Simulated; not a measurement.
trans-Mn(OH)2(acac)2 (C10H16MnO6). Total charge 0; quartet. Geometry PBE-D4/def2-SVP; atoms count from 1.

```
atom   x (Å)   y (Å)   z (Å)
 Mn1   0.179  -0.123   0.452
  O2   0.734  -0.536   2.145
  H3  -0.007  -0.955   2.628
  O4  -0.360   0.281  -1.265
  H5  -0.639   1.217  -1.300
  O6   1.379  -1.419  -0.317
  C7   2.409  -1.131  -1.018
  C8   3.021  -2.301  -1.749
  C9   2.991   0.152  -1.113
 C10   2.538   1.265  -0.378
 C11   3.304   2.565  -0.410
 O12   1.500   1.276   0.376
 H13   3.966  -2.037  -2.257
 H14   3.199  -3.130  -1.035
 H15   2.294  -2.674  -2.499
 H16   3.895   0.267  -1.725
 H17   4.188   2.519  -1.072
 H18   3.627   2.825   0.618
 H19   2.631   3.380  -0.748
 O20  -1.095   1.195   1.117
 C21  -2.370   1.098   1.019
 C22  -3.128   2.353   1.379
 C23  -3.064  -0.071   0.644
 C24  -2.431  -1.322   0.471
 C25  -3.247  -2.556   0.182
 O26  -1.168  -1.519   0.563
 H27  -4.223   2.230   1.286
 H28  -2.878   2.647   2.419
 H29  -2.793   3.186   0.727
 H30  -4.159  -0.030   0.583
 H31  -4.333  -2.391   0.309
 H32  -2.911  -3.388   0.833
 H33  -3.049  -2.871  -0.865
```

Single mean-field runs in def2-TZVP are fitted with def2-universal-jkfit.

(1) Estimate the Mulliken populations of the heavy atoms from the PBE0/def2-TZVP orbitals of the program.

(2) Where does the spin sit?

(3) And the Mayer bond orders between heavy atoms (over 0.3)?

Answers

(1) 
| atom | charge (e) | spin (α − β) | d electrons |
| --- | --- | --- | --- |
| Mn1 | 0.47 | 3.08 | 5.17 |
| O2 | -0.52 | 0.07 | – |
| O4 | -0.58 | 0.03 | – |
| O6 | -0.28 | -0.05 | – |
| C7 | 0.43 | 0.00 | – |
| C8 | -0.40 | -0.01 | – |
| C9 | -0.45 | 0.01 | – |
| C10 | 0.40 | 0.00 | – |
| C11 | -0.39 | -0.01 | – |
| O12 | -0.28 | -0.05 | – |
| O20 | -0.28 | -0.05 | – |
| C21 | 0.35 | 0.00 | – |
| C22 | -0.38 | -0.01 | – |
| C23 | -0.43 | 0.01 | – |
| C24 | 0.43 | 0.00 | – |
| C25 | -0.39 | 0.00 | – |
| O26 | -0.31 | -0.05 | – |
Mulliken values depend strongly on the basis.

(2) Summed by element: Mn 3.08, O -0.10, H 0.01, C 0.01, of 3 unpaired in all. Largest on single atoms: Mn1 3.08, O2 0.07, O12 -0.05.

(3) Mn1–O2 1.09 (1.83 Å); Mn1–O4 0.98 (1.84 Å); Mn1–O6 0.68 (1.93 Å); Mn1–O12 0.69 (1.93 Å); Mn1–O20 0.63 (1.95 Å); Mn1–O26 0.64 (1.94 Å); O6–C7 1.41 (1.28 Å); C7–C8 0.96 (1.51 Å); C7–C9 1.37 (1.41 Å); C9–C10 1.39 (1.41 Å); C10–C11 0.97 (1.51 Å); C10–O12 1.38 (1.28 Å); O20–C21 1.40 (1.28 Å); C21–C22 0.98 (1.51 Å); C21–C23 1.38 (1.41 Å); C23–C24 1.36 (1.41 Å); C24–C25 0.98 (1.51 Å); C24–O26 1.38 (1.28 Å).
